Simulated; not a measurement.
The same carbene extrusion along the group B, Al, Ga, In.

Isolated molecules relaxed with PBE0-D4/def2-TZVP; ΔE leaves out vibrations. CCSD(T)/CBS is the MP2 limit (def2-TZVPP, def2-QZVPP) plus CCSD(T) − MP2 in def2-TZVPP, frozen cores. This one scheme is used for every species. DFT in def2-TZVPP. Triplets are unrestricted, without spin–orbit coupling. Elements past krypton have def2 core potentials. For Ga, In outer-core shells are correlated without core-valence functions, which leaves a few kJ/mol of doubt a bond. Scalar relativity is left out up to krypton. One conformer a species, not always the lowest.

| reaction | r2SCAN-D4 (kcal/mol) | CCSD(T)/def2-SVP (kcal/mol) | PBE0-D4 (kcal/mol) | ωB97M-V (kcal/mol) |
| --- | --- | --- | --- | --- |
| `CNB(Cl)Cl` → `[CH2]` (triplet) + `NB(Cl)Cl` | 91.3 | 94.4 | 96.5 | 97.3 |
| `C[NH][Al]([Cl])[Cl]` → `[CH2]` (triplet) + `[NH2][Al]([Cl])[Cl]` | 88.5 | 92.2 | 93.8 | 94.6 |
| `C[NH][Ga]([Cl])[Cl]` → `[CH2]` (triplet) + `[NH2][Ga]([Cl])[Cl]` | 89.4 | 93.1 | 94.5 | 95.2 |
| `C[NH][In]([Cl])[Cl]` → `[CH2]` (triplet) + `[NH2][In]([Cl])[Cl]` | 88.2 | 92.2 | 93.3 | 94.2 |

(1) Give the CCSD(T)/CBS values in the same order. (Estimate.)

Largest T1 diagnostic: 0.013, for `C[NH][In]([Cl])[Cl]`.

## Answers

(1) The calculation gave: 96.9, 93.8, 94.8, 94.0 kcal/mol.

Wall times of runs on species here (3 to 9 atoms): CCSD(T)/def2-SVP single point (9 runs), 0.46 to 6.5 s each; PBE0-D4/def2-TZVP vibrational analysis (9 runs), 1.9 s to 2.7 min each. They ran on 2 to 4 threads of various AMD EPYC and Arm Neoverse processors (where recorded). Some hosts were shared, so the times are rough. The program was a development build.
